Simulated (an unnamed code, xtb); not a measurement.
One start relaxed at several levels (xtb for GFN2-xTB, else the unnamed code in def2-TZVP; the unnamed code runs restricted): C2H9ClSi2 (intended: SMILES C[C@@H]([SiH3])[SiH2]Cl), every atom displaced at random, sigma 0.10 A.

```xyz
14

C     -1.3527     0.2548     0.6081
C      0.0044     0.3073     0.3074
Si     1.1971    -0.9381     0.9146
Si     0.2742     0.6191    -1.4760
Cl    -0.9476     2.2424    -2.2292
H     -2.1631     0.9277     0.2623
H     -1.7990    -0.9570     0.4115
H     -1.4930    -0.0165     1.6196
H      0.3540     1.3261     0.7338
H      2.6174    -0.5797     0.3165
H      1.0358    -1.0458     2.3933
H      0.6691    -2.1864     0.2410
H     -0.1194    -0.6770    -2.1781
H      1.7230     0.7231    -1.9249
```
Charge 0, spin multiplicity 1.

Bonds are judged by distance (1.2 times the sum of covalent radii, 1.32 for bridging hydrogen, 1.5 where pieces are held stiffly; atoms across a flat four-ring of two O, N, S or halogen bridges, and doubly bridged s-block atoms, are not joined).

```
level     first stationary point  lowering from it (kcal/mol)  final structure  point group  Cl–Si bonds (Å)  C–C bonds (Å)  C–Si bonds (Å)  lowest mode (cm⁻¹)  rough cost (core-s, shared machine)
--------  ----------------------  ---------------------------  ---------------  -----------  ---------------  -------------  --------------  ------------------  -----------------------------------
GFN2-xTB                 minimum                          0.0       same bonds           C1            2.021          1.532  1.903 to 1.908                  46                                    -
PBE                      minimum                          0.0       same bonds           C1            2.081          1.544  1.877 to 1.897                  43                                  600
PBE0                     minimum                          0.0       same bonds           C1                …              …               …                  44                                 1000
```

Estimate the withheld PBE0 entries.


- PBE0, Cl–Si bonds (Å): 2.065
- PBE0, C–C bonds (Å): 1.536
- PBE0, C–Si bonds (Å): 1.864 to 1.884

GFN2-xTB: Another start of this set ends 0.63 kcal/mol lower at this level (same bonds; that end against this one: another conformation, C–C–Si–Cl torsions 174° against 57°; C1).
